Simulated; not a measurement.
Dispersion coefficients C6 (hartree bohr^6) between ground-configuration atoms and ions, from the Casimir-Polder integral (3/pi) of alpha_A(iw) alpha_B(iw). Calculated with a radial shooting solver on a logarithmic mesh with Libxc functionals: scalar-relativistic Kohn-Sham, LB94 model potential, spin-polarised, spherical densities, finite nucleus; open shells are filled with parallel spins first (spin-orbit coupling, left out, can overturn this in heavy ions); Fermi nuclear charge, rms radius of each element as measured or else 0.836 A^(1/3) + 0.57 fm. Response by self-consistent Sternheimer equations with the Hartree and adiabatic LDA kernel, the relativistic mass of each level held fixed and spin-orbit coupling left out. For heavy and open-shell atoms this level of theory can miss by tens of per cent.

\begin{tabular}{lrrrrrrrrr}
C6 & Ni+ & Pt+ & Ta2+ & Ca2+ & Br+ & Cl3+ & Md & Ca+ & Es \\ \hline
Ni+ & 22.30 &  &  &  &  &  &  &  &  \\
Pt+ & 48.17 & 104.2 &  &  &  &  &  &  &  \\
Ta2+ & 40.30 & 87.12 & 73.02 &  &  &  &  &  &  \\
Ca2+ & 15.57 & 33.65 & 27.90 & 11.34 &  &  &  &  &  \\
Br+ & 40.36 & 87.66 & 73.31 & 27.82 & 74.70 &  &  &  &  \\
Cl3+ & 16.02 & 34.77 & 28.98 & 11.26 & 29.40 & 11.68 &  &  &  \\
Md & 126.5 & 273.5 & 234.3 & 79.70 & 235.9 & 89.58 & 918.1 &  &  \\
Ca+ & 73.25 & 158.2 & 136.8 & 44.60 & 137.2 & 51.42 & 576.9 & 373.4 &  \\
Es & 134.1 & 290.0 & 248.6 & 84.18 & 250.3 & 94.90 & 982.6 & 619.5 & 1052 \\
\end{tabular}

Static polarisabilities (bohr^3): Ni+ ([Ar] 3d9) 6.576, Pt+ ([Xe] 4f14 5d9) 14.05, Ta2+ ([Xe] 4f14 5d3) 12.83, Ca2+ ([Ar]) 3.392, Br+ ([Ar] 3d10 4s2 4p4) 12.18, Cl3+ ([Ne] 3s2 3p2) 4.319, Md ([Rn] 5f13 7s2) 76.09, Ca+ ([Ar] 4s1) 58.19, Es ([Rn] 5f11 7s2) 83.33. The combination rule 2 Ca Cb / ((alpha_b/alpha_a) Ca + (alpha_a/alpha_b) Cb) gives 70.51 for Md-Ca2+, against 79.70 from the integral.

Cost: 9 timed runs behind this needed 0.33 to 2.8 s of wall time each (median 1.2 s), on one thread (processor not recorded).
